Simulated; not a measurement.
All-electron atom: La I in [Xe] 5d1 6s2 (the NIST ground configuration). All-electron calculation, Dirac Kohn-Sham, OLYP, spin-unpolarised, spherical densities, point nucleus; open shells fill j = l - 1/2 first. Program: a radial shooting solver on a logarithmic mesh with Libxc functionals.

X-ray form factor f0, the Fourier transform of the density (f0(0) = 57):

sin(theta)/lambda (1/angstrom),f0 (electrons)
0.05,55.409
0.1,52.069
0.15,48.579
0.2,45.264
0.25,42.138
0.3,39.266
0.4,34.424
0.5,30.542
0.6,27.254
0.8,22.058
1,18.574
1.25,15.735
1.5,13.486
2,9.559

Cost: the calculation behind this took 0.13 s (wall time) on one thread (processor not recorded).
